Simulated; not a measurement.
Trial structure: HfF2Cl2, start shape: square pyramidal with the centre at the apex.

```xyz
5

Hf    -0.0852    -0.0852     0.8984
Cl     2.5362    -0.0852    -0.3239
Cl    -0.0852     2.5362    -0.3239
F     -2.2807    -0.0852    -0.1253
F     -0.0852    -2.2807    -0.1253
```
Charge 0, spin multiplicity 1.

Level of theory: PBE0/def2-TZVP with def2 ECPs, restricted as run.

After 10 energy evaluations the energy has fallen by 698.7 kJ/mol and the intended bonds are there, in a shape that is square planar, trans Cl/F, Cl/F. The end point (C2v): first-order saddle, 150i cm⁻¹. The lowest imaginary mode moves mainly F4, F5. The symmetry of the start probably held the run here.
Followed downhill from there, the structure relaxes by a further 211.7 kJ/mol and now the bonds are those of the previous point, in a shape that is tetrahedral (now against before: Cl–Hf 2.33 against 2.38 Å; sorted bond angles differing by up to 68°). The end point (C2v): minimum.

Final geometry:
```xyz
5

Hf    -0.0608    -0.0608     0.0064
Cl     1.9537    -0.3207    -1.1400
Cl    -0.2104     2.0638     0.9569
F     -1.4989    -0.3175    -1.1865
F     -0.1836    -1.3650     1.3632
```

Spin–orbit coupling is left out, which matters for heavy atoms. Bonds are judged by distance (1.2 times the sum of covalent radii, 1.32 for bridging hydrogen, 1.5 where pieces are held stiffly; atoms across a flat four-ring of two O, N, S or halogen bridges, and doubly bridged s-block atoms, are not joined).
